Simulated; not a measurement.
**Which is lower?**

The two ends of one reaction step of CH₉NOSi, singlet (PBE0-D4/def2-TZVP).

A:

```
13
angstrom
Si 0.5810 1.3141 -0.1427
C -0.9066 -2.0840 1.1779
H 1.5009 0.6364 0.7961
H -0.8001 1.4431 0.3928
O 1.2745 2.8008 -0.3160
H -0.4833 -1.7402 0.2342
N 0.4090 0.3829 -1.5632
H -0.5974 -1.4123 1.9786
H -1.9945 -2.0888 1.1104
H -0.5522 -3.0918 1.3941
H 0.8258 3.4343 -0.8776
H -0.4478 0.3643 -2.0885
H 1.1908 0.0413 -2.0962
```

B:

Si1  (0.037, 0.935, 1.177)
C2  (-0.740, -0.743, 1.219)
H3  (1.485, 0.869, 1.526)
H4  (-0.606, 1.876, 2.140)
O5  (-0.148, 1.526, -0.366)
H6  (0.002, -1.398, -2.709)
N7  (0.639, -1.075, -1.991)
H8  (-0.586, -1.211, 2.195)
H9  (-1.814, -0.681, 1.033)
H10  (-0.286, -1.372, 0.448)
H11  (0.069, 2.449, -0.503)
H12  (0.385, -0.119, -1.766)
H13  (1.564, -1.055, -2.402)
(Å)

Basis: def2-TZVPP; cores frozen in the correlated methods. B3LYP uses VWN-RPA correlation.

Question: Which structure is lower at CCSD(T), and by how much? (An estimate is asked for; the value comes from the calculation.)

Answer: The calculation gives: A, by 13.13 kcal/mol (electronic energy, against the other). By their contacts, A is a complex of SiNH₅O ([NH2][SiH2][OH]) + CH₄ and B is a complex of CH₆OSi ([CH3][SiH2][OH]) + NH₃.

All methods give the same order:

```tsv
method	E(B) − E(A) (kcal/mol)
SPW92	11.30
PBE-D4	11.67
BLYP-D4	13.09
r2SCAN-D4	13.16
B97M-V	12.76
PBE0-D4	12.18
B3LYP-D4	13.45
r2SCAN0-D4	13.34
BHLYP-D4	14.15
CAM-B3LYP-D4	13.89
wB97X-V	13.14
wB97M-V	13.15
B2PLYP	14.00
PBE-QIDH	13.14
RPA on PBE	12.87
HF	16.25
MP2	13.59
CCSD	13.50
CCSD(T)	13.13
```

No T1 diagnostic of these runs exceeds 0.010.

Labels in which every atom is bracketed show which atoms are joined, not bond orders.

For scale, one of the runs: CCSD(T)/def2-TZVPP, 261 basis functions, launched by `dft run in.yaml --threads 4 --pin off --events-out ev --progress --plain --max-ram 9574MiB`. Time: 3.1 min of wall clock on 4 CPU threads of an Intel Xeon; the host was shared. Peak host memory: 6.2 GiB.
